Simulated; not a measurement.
A search over several starts for the lowest SCF solution of CH₂AlF₃⁺, that is AlH2(CF3) with one electron fewer at the given spin, in a small basis.

```yaml
crystal:
  periodic: [false, false, false]
  atoms:
    - {symbol: Al, position_ang: [0.584643, 1.013383, 0.014725]}
    - {symbol: H, position_ang: [2.176267, 0.938030, -0.005060]}
    - {symbol: H, position_ang: [-0.261426, 2.361807, -0.057062]}
    - {symbol: C, position_ang: [-0.433151, -0.740932, 0.040951]}
    - {symbol: F, position_ang: [0.197197, -1.746220, 0.712068]}
    - {symbol: F, position_ang: [-0.571273, -1.167808, -1.261139]}
    - {symbol: F, position_ang: [-1.692246, -0.658260, 0.555527]}
basis:
  gaussian: {orbitals: def2-SVP}
total_charge: 1
magnetization: {spin_polarized: true, initial_magnetization: 1}
hamiltonian: {xc: pbe0, dispersion: d4}
output: {orbitals: {seedname: orbitals}}
```

```sh
$ dft run in.yaml --threads 4 --pin off --events-out ev --progress --plain --max-ram 3916MiB
```

It prints (some lines left out):

```
Functional definition: PBE0
796 factors; integrals over basis functions are off by at most 1.2e-3 eV
mean field evaluation 1: about -15775.2791 eV, gradient 4.8e1 eV
mean field evaluation 2: about -15741.9118 eV, gradient 1.0e2 eV
mean field evaluation 4: about -15781.7586 eV, gradient 1.8e1 eV
mean field evaluation 8: about -15783.3775 eV, gradient 7.4e0 eV
mean field evaluation 16: about -15784.0029 eV, gradient 2.0e-2 eV
mean field evaluation 32: about -15783.9131 eV, gradient 6.1e-1 eV
mean field -15784.00290704 eV, -580.0514080521 hartree, gradient 1.2e-5 eV, S^2 0.756209; 3 other end points of the search recorded, 0 dependent functions left out
reference -15784.00293221 eV, -580.0514089771 hartree; 24, 23 occupied and 60, 61 virtual orbitals, 796 factors
Total energy: -15784.08119319 eV, -580.0542850153 hartree
```

Run time 4.9 s (4 threads of Intel Xeon Platinum 8259CL on a shared host).
